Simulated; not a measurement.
Input (B3LYP-D3(BJ)/def2-TZVP):

Input:
```yaml
crystal:
  periodic: [false, false, false]
  atoms:
    - {symbol: W, position_ang: [-0.49340734, -0.47249130, -0.69233559]}
    - {symbol: F, position_ang: [0.55696138, 0.43742626, 0.67384360]}
basis:
  gaussian:
    orbitals: def2-TZVP
hamiltonian:
  xc: b3lyp
  dispersion: d3bj
magnetization: {spin_polarized: true, initial_magnetization: 3}
relax: {f_tol: 0.002, max_steps: 150}
```

Output:

```
Functional definition: B3LYP
integrals: 0.01 GiB planned
549 factors; their error is unknown
mean field: 0.20 GiB planned
mean field evaluation 1: about -4539.2808 eV, gradient 2.5e1 eV
mean field evaluation 2: about -4512.2721 eV, gradient 9.6e1 eV
mean field evaluation 4: about -4541.3997 eV, gradient 3.6e0 eV
mean field evaluation 8: about -4541.4802 eV, gradient 7.4e-2 eV
mean field evaluation 16: about -4541.4944 eV, gradient 3.0e-4 eV
mean field evaluation 32: about -4541.5444 eV, gradient 1.0e-3 eV
mean field evaluation 64: about -4540.8356 eV, gradient 3.2e0 eV
mean field -4541.54442617 eV, -166.8986792922 hartree, gradient 5.0e-6 eV, S^2 4.181374; 11 other end points of the search recorded, 0 dependent functions left out
the calculation of the forces begins
reference -4541.54460579 eV, -166.8986858933 hartree; 13, 10 occupied and 58, 61 virtual orbitals, 549 factors
relax step   1: F+E_penalty+E_count = -4541.57354521 eV  Δ(F+E_penalty+E_count) = +0.000e0 eV  max|allowed force component| = 1.609e0 eV/Å  Δτ_max = 0.0000 Å  (229 SCF iters, accepted)
these checks for a lower state are left out or cut short: starts, cluster_reference, orbital_swaps, neighbouring_geometries, increment
integrals: 0.01 GiB planned
549 factors; their error is unknown
mean field: 0.20 GiB planned
mean field -4541.68209448 eV, -166.9037385095 hartree, gradient 7.9e-6 eV, S^2 3.993502; 0 other end points of the search recorded, 0 dependent functions left out
the calculation of the forces begins
reference -4541.68227244 eV, -166.9037450494 hartree; 13, 10 occupied and 58, 61 virtual orbitals, 549 factors
relax step   2: F+E_penalty+E_count = -4541.71116909 eV  Δ(F+E_penalty+E_count) = -1.376e-1 eV  max|allowed force component| = 3.933e-1 eV/Å  Δτ_max = 0.0459 Å  (71 SCF iters, accepted)
these checks for a lower state are left out or cut short: starts, cluster_reference, orbital_swaps, neighbouring_geometries, increment
integrals: 0.01 GiB planned
549 factors; their error is unknown
mean field: 0.20 GiB planned
mean field evaluation 96: about -4541.6883 eV, gradient 2.9e-5 eV
mean field -4541.68832209 eV, -166.9039673700 hartree, gradient 3.1e-7 eV, S^2 3.925065; 0 other end points of the search recorded, 0 dependent functions left out
the calculation of the forces begins
reference -4541.68849985 eV, -166.9039739023 hartree; 13, 10 occupied and 58, 61 virtual orbitals, 549 factors
relax step   3: F+E_penalty+E_count = -4541.71739572 eV  Δ(F+E_penalty+E_count) = -6.227e-3 eV  max|allowed force component| = 5.627e-2 eV/Å  Δτ_max = 0.0126 Å  (109 SCF iters, accepted)
these checks for a lower state are left out or cut short: starts, cluster_reference, orbital_swaps, neighbouring_geometries, increment
integrals: 0.01 GiB planned
549 factors; their error is unknown
mean field: 0.20 GiB planned
mean field -4541.68844115 eV, -166.9039717453 hartree, gradient 3.7e-6 eV, S^2 3.934199; 0 other end points of the search recorded, 0 dependent functions left out
the calculation of the forces begins
reference -4541.68861893 eV, -166.9039782784 hartree; 13, 10 occupied and 58, 61 virtual orbitals, 549 factors
relax step   4: F+E_penalty+E_count = -4541.71751474 eV  Δ(F+E_penalty+E_count) = -1.190e-4 eV  max|allowed force component| = 3.647e-3 eV/Å  Δτ_max = 0.0016 Å  (62 SCF iters, accepted)
these checks for a lower state are left out or cut short: starts, cluster_reference, orbital_swaps, neighbouring_geometries, increment
integrals: 0.01 GiB planned
549 factors; their error is unknown
mean field: 0.20 GiB planned
mean field evaluation 128: about -4541.6884 eV, gradient 1.2e-5 eV
mean field -4541.68844166 eV, -166.9039717639 hartree, gradient 4.5e-7 eV, S^2 3.933659; 0 other end points of the search recorded, 0 dependent functions left out
the calculation of the forces begins
reference -4541.68861943 eV, -166.9039782970 hartree; 13, 10 occupied and 58, 61 virtual orbitals, 549 factors
relax step   5: F+E_penalty+E_count = -4541.71751525 eV  Δ(F+E_penalty+E_count) = -5.069e-7 eV  max|allowed force component| = 1.073e-4 eV/Å  Δτ_max = 0.0001 Å  (86 SCF iters, accepted)
integrals: 0.01 GiB planned
549 factors; their error is unknown
mean field: 0.20 GiB planned
mean field evaluation 160: about -4541.6833 eV, gradient 3.6e-6 eV
mean field -4541.68844166 eV, -166.9039717639 hartree, gradient 4.5e-7 eV, S^2 3.933659; 8 other end points of the search recorded, 0 dependent functions left out
the calculation of the forces begins
reference -4541.68861943 eV, -166.9039782970 hartree; 13, 10 occupied and 58, 61 virtual orbitals, 549 factors
Total energy: -4541.71769302 eV, -166.9050467317 hartree
Atom 0 at    -0.462686    -0.445878    -0.652378 Å, force     0.000083     0.000071     0.000107 eV/Å
Atom 1 at     0.526240     0.410813     0.633886 Å, force    -0.000083    -0.000071    -0.000107 eV/Å
Dipole moment:    -0.194913    -0.206942    -0.253517 e Å
```

This is WF in the quartet state (S = 3/2) set in the input. Other spin states, such as the sextet, were not tried in this run, so it need not be the ground state. The determinant is spin-contaminated: <S^2> is 3.93 against 3.75 for a pure state.
